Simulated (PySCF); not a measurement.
Work out the structure from these simulated measurements.

Formula: C6H11OPSi2.

- 1H NMR: chemical shifts (computed TMS as zero) by class: 6.58 (1 H), 6.48 (1 H), 6.30 (1 H), 4.74 (1 H), 4.62 (1 H), 4.06 (1 H), 2.37 (3 H), 1.06 (2 H) ppm [GIAO PBE0/pcSseg-1]
- Rotational structure: rotational constants A, B, C: 0.963, 0.402, 0.334 GHz [GFN2-xTB]
- NMR, other nuclei: isotropic shieldings of nuclei other than C and H, by class: -375 (1 O), 417 (1 Si), 426 (1 Si), 622 (1 P) ppm [GIAO PBE0/pcSseg-1]
- 13C NMR: chemical shifts (computed TMS as zero) by class: 187.9 (1 C), 146.4 (1 C), 135.4 (1 C), 112.8 (1 C), 98.4 (1 C), 36.6 (1 C) ppm [GIAO PBE0/pcSseg-1]
- Dipole: 2.57 D [PBE0/pcSseg-1]

Electronic properties: PySCF, gas phase, density fitting. Levels stand in brackets. Isolated species at its GFN2-xTB geometry (one conformer only). Each NMR value is the plain mean over a class of atoms that symmetry, rotation or inversion makes alike.

Task: Propose a structure and show how it fits.

Result: Numbering: `[CH2:1]=[CH:2][SiH2:3][Si@@H:4]([PH2:5])[C:6]#[C:7][C:8]([CH3:9])=[O:10]`. 6 carbons fall into 6 classes; from least to most shielded: ketone carbonyl carbon [C8] (187.9 ppm), terminal =CH2 carbon [C1] (146.4 ppm), alkene CH carbon [C2] (135.4 ppm), alkyne carbon [C7] (112.8 ppm), alkyne carbon [C6] (98.4 ppm), methyl carbon next to a carbonyl [C9] (36.6 ppm). Hydrogen classes from least to most shielded: 1 H on a terminal =CH2 carbon, C1 (6.58 ppm), 1 H on an alkene CH carbon, C2 (6.48 ppm), 1 H on a terminal =CH2 carbon, C1 (6.30 ppm), 1 H on an SiH silicon, Si4 (4.74 ppm), 1 H on an SiH2 silicon, Si3 (4.62 ppm), 1 H on an SiH2 silicon, Si3 (4.06 ppm), 3 H on a methyl carbon next to a carbonyl, C9 (2.37 ppm), 2 H on a three-coordinate phosphorus, P5 (1.06 ppm). The other shieldings belong to: -375 ppm, ketone oxygen [O10]; 417 ppm, SiH2 silicon [Si3]; 426 ppm, SiH silicon [Si4]; 622 ppm, three-coordinate phosphorus [P5]. The optimised geometry has point group C1 and is an asymmetric top. Structure: `[Si@H](P)(C#CC(=O)C)[SiH2]C=C`. Computed isomers that give other values at the same levels: `C#CC#CC[SiH2][Si@@H](P)OC` (13C chemical shifts (computed TMS as zero) by class: 82.9 (1 C), 74.7 (1 C), 74.6 (1 C), 71.0 (1 C), 54.6 (1 C), 0.4 (1 C) ppm). The assignments are read from this structure; whether some other isomer fits the data as well wasn't checked. The mirror image fits equally.

Shape of the structure used: `[CH2:1]=[CH:2][SiH2:3][Si@@H:4]([PH2:5])[C:6]#[C:7][C:8]([CH3:9])=[O:10]`: C1–C2–Si3–Si4 107°, C2–Si3–Si4–P5 -56°, H–P5–Si4–Si3 42°, H–P5–Si4–Si3 -51°.

Two timed runs behind this (PBE0/pcSseg-1 NMR shielding; inputs of 21 atoms) needed 1.9 min of wall time each, on one thread of Arm Neoverse N1. The hosts were shared, so the times are rough.
